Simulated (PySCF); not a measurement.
C2H5S, doublet, geometry from GFN2-xTB. Base run: DF-M062X/6-311G** in PySCF.

PySCF was given this input:
```python
from pyscf import gto, scf, dft

mol = gto.M(
    atom='''
C    -1.545349    0.516072    0.354507
C    -0.553937   -0.479809    0.593141
S     1.001928   -0.077910   -0.497688
H    -1.537160    1.437347    0.907859
H    -2.166819    0.464308   -0.519537
H    -0.805486   -1.471181    0.226735
H    -0.156481   -0.510179    1.603247
H     1.230819    1.108691    0.058814
''',
    basis='6-311g**',
    charge=0,
    spin=1,
    verbose=3,
)

mf = dft.UKS(mol)
mf.xc = 'm062x'
mf = mf.density_fit(auxbasis='def2-universal-jkfit')
mf.kernel()
```

Variants of this job, named by their change:

| change | ΔE vs base (eV) | <S^2> | SCF cycles | dipole (D) |
|---|---|---|---|---|
| base | 0.00 | 0.759 | 12 | 1.75 |
| charge = 0; multiplicity = 6; reference = restricted open-shell | 13.47 | 8.750 | 14 | 1.58 |
| charge = 2; multiplicity = 2 | 24.09 | 0.757 | 13 | - |
| reference = restricted open-shell | 0.06 | 0.750 | 11 | 1.76 |
| charge = 1; multiplicity = 3 | 9.36 | 2.014 | 13 | - |
| charge = 1; multiplicity = 3; reference = restricted open-shell | 9.47 | 2.000 | 12 | - |
| charge = -1; multiplicity = 1 | -0.13 | 0.000 | 11 | - |
| charge = 0; multiplicity = 4; reference = restricted open-shell | 5.45 | 3.750 | 13 | 1.01 |
| charge = 1; multiplicity = 1 | 8.36 | 0.000 | 12 | - |
| charge = 0; multiplicity = 4 | 5.37 | 3.759 | 16 | 1.00 |
| charge = 0; multiplicity = 6 | 13.36 | 8.760 | 17 | 1.57 |
| charge = 2; multiplicity = 2; reference = restricted open-shell | 24.13 | 0.750 | 10 | - |

Open shells are given as the SCF converged; they aren't shown to be the lowest states, and a large step between rows can be another state.

All states are at the same geometry, so the differences are vertical. Another spin state of an ion may lie lower. Anions depend strongly on diffuse functions, and one that lies above the neutral species isn't bound at this level. A row whose <S^2> is well above S(S+1) is a mixture of spin states.
